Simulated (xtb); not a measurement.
The aim was a calculation of BaCl$_{2}$, charge +1, doublet, geometry from GFN2-xTB (such geometries of metal compounds can be far from the true shape) (a state made from the parent by changing its charge; the spin is typed, not shown lowest) with GFN2-xTB (xtb 6.7.1).

xtb was given this input:
```
$ xtb mol.xyz --gfn 2 --uhf 1 --json

# file mol.xyz
3

Ba     0.44228430     0.52411127     0.57675849
Cl     0.23375230    -0.64466575    -1.88645350
Cl    -1.69068882    -1.08181843    -0.01345681

# file .CHRG
2
```

It wrote (shortened):

```
   ID    Z sym.   atoms
    1   56 Ba     1
    2   17 Cl     2, 3

           -------------------------------------------------
          |                Calculation Setup                |
           -------------------------------------------------

           -------------------------------------------------
          |                 G F N 2 - x T B                 |
           -------------------------------------------------

          ...................................................
          :                      SETUP                      :
          :.................................................:
          :  # basis functions                  30          :
          :  # atomic orbitals                  27          :
          :  # shells                            9          :
          :  # electrons                        14          :
          :  max. iterations                   250          :
          :  Hamiltonian                  GFN2-xTB          :
          :  restarted?                      false          :
          :  GBSA solvation                  false          :
          :  PC potential                    false          :
          :  electronic temp.          300.0000000     K    :
          :  accuracy                    1.0000000          :
          :  -> integral cutoff          0.2500000E+02      :
          :  -> integral neglect         0.1000000E-07      :
          :  -> SCF convergence          0.1000000E-05 Eh   :
          :  -> wf. convergence          0.1000000E-03 e    :
          :  Broyden damping             0.4000000          :
          :  net charge                          2          :
          :  unpaired electrons                  1          :
          ...................................................

 iter      E             dE          RMSdq      gap      omega  full diag
   1     -0.8392608 -0.839261E+00  0.118E+02    0.19       0.0  T
   2     -7.8808277 -0.704157E+01  0.429E+01    0.70       1.0  T
   3     -8.0113187 -0.130491E+00  0.373E+01    0.70       1.0  T
   4     -8.1351646 -0.123846E+00  0.344E+01    0.67       1.0  T
   5     -8.1163328  0.188319E-01  0.280E+01    0.66       1.0  T
   6     -3.7372032  0.437913E+01  0.110E+02    0.07       1.0  T
   7     -4.6249660 -0.887763E+00  0.930E+01    0.02       1.0  T
   8     -3.5059063  0.111906E+01  0.113E+02    0.08       1.0  T
   9     -6.7504596 -0.324455E+01  0.534E+01    0.10       1.0  T
[...]
         :: total energy              -8.425755663948 Eh    ::
[...]
        15                         -0.4273262             -11.6281
        16                         -0.4272123             -11.6250
        17                         -0.4250053             -11.5650
        18                         -0.4246563             -11.5555
       ...                                ...                  ...
        27                          0.0684337               1.8622
      -------------------------------------------------------------
                  HL-Gap            0.0177580 Eh            0.4832 eV
             Fermi-level           -0.8688285 Eh          -23.6420 eV

     #   Z          covCN         q      C6AA      α(0)
     1  56 Ba       1.363     0.962   678.408    82.916
     2  17 Cl       1.047     0.519    84.997    14.105
     3  17 Cl       1.047     0.519    84.997    14.105

 Mol. C6AA /au·bohr⁶  :       1866.449013
 Mol. C8AA /au·bohr⁸  :     320507.841166
 Mol. α(0) /au        :        111.125099

Wiberg/Mayer (AO) data.
largest (>0.10) Wiberg bond orders for each atom

 ---------------------------------------------------------------------------
     #   Z sym  total        # sym  WBO       # sym  WBO       # sym  WBO
 ---------------------------------------------------------------------------
     1  56 Ba   1.576 --     2 Cl   0.788     3 Cl   0.788
     2  17 Cl   1.867 --     3 Cl   1.079     1 Ba   0.788
     3  17 Cl   1.867 --     2 Cl   1.079     1 Ba   0.788
 ---------------------------------------------------------------------------

Topologies differ in total number of bonds
Writing topology from bond orders to xtbtopo.mol

molecular dipole:
                 x           y           z       tot (Debye)
 q only:       -0.624      -0.739      -0.814
   full:       -0.356      -0.422      -0.464       1.834
molecular quadrupole (traceless):
                xx          xy          yy          xz          yz          zz
 q only:        0.260       5.859      -3.021       0.153       4.978       2.761
  q+dip:        0.871       8.292      -5.049      -1.307       6.402       4.178
   full:        1.520       7.177      -5.547      -3.448       4.561       4.028

           -------------------------------------------------
          | TOTAL ENERGY               -8.425755663948 Eh   |
          | GRADIENT NORM               0.053013539002 Eh/α |
          | HOMO-LUMO GAP               0.483220040477 eV   |
           -------------------------------------------------

normal termination of xtb
```

Diagnose this run.

A .CHRG file left from another job sets the charge, as no --chrg was typed. The run ends without an error, but with the wrong result: -8.42576 Eh against -9.15454 Eh for the correct input (457.3 kcal/mol). Signs: gap 0.48 eV in place of 0.92 eV; gradient norm 0.053 Eh/bohr in place of 0.000 Eh/bohr. Mend: delete the file or type --chrg.
```diff
-$ xtb mol.xyz --gfn 2 --uhf 1 --json
+$ xtb mol.xyz --gfn 2 --chrg 1 --uhf 1 --json
-# file .CHRG
-2
-
```
